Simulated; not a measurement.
CH₇ClOSiSn, SMILES `[CH3][SnH]([Cl])[O][SiH3]`. The species carries charge 0 and has multiplicity 1. Sn: def2 effective core potential.

Z-matrix (Å, degrees):
```
C
Sn 1 2.114
H 1 1.089 2 108.1
H 1 1.089 2 110.0 3 119.8
H 1 1.090 2 109.4 3 -119.4
Cl 2 2.332 1 108.9 3 -54.7
O 2 1.951 1 106.1 3 58.0
H 2 1.701 1 121.0 3 -179.3
Si 7 1.634 2 136.2 1 -144.8
H 9 1.487 7 108.2 2 -162.8
H 9 1.491 7 111.3 2 -43.3
H 9 1.488 7 111.4 2 77.6
```

**Question.** What are the harmonic wavenumbers in cm⁻¹ at PBE0-D4/def2-TZVP (finite differences of forces, unscaled)? (Estimate.)

**Answer.** Computed: 19, 61, 63, 64, 121, 151, 170, 367, 465, 540, 558, 570, 723, 734, 780, 791, 952, 958, 984, 1004, 1231, 1446, 1448, 1965, 2199, 2214, 2222, 3074, 3176, 3181.

**Question.** Is this a minimum?

**Answer.** Yes, all 30 modes are real.

**Question.** Give the ideal-gas thermochemistry at 298.15 K and 1 bar (rigid rotor, harmonic oscillator; point group C1, symmetry number 1).

**Answer.** Zero-point energy 192.8 kJ/mol; H(298) − E = 221.0 kJ/mol; entropy 436.4 J/(mol·K), of which translation 176.0, rotation 122.5, vibration 137.9; G(298) − E = 90.9 kJ/mol. Modes under 100 cm⁻¹ are hindered rotations or soft bends, so the harmonic entropy is rough.

Wall times of runs on this molecule (12 atoms): PBE0-D4/def2-TZVP relaxation, 2.2 min; PBE0-D4/def2-TZVP vibrational analysis, 2.4 min. They ran on one NVIDIA H100 GPU, with 2 threads of AMD EPYC 7R13. The hosts and some GPUs were shared, so the times are rough. The program was a development build.
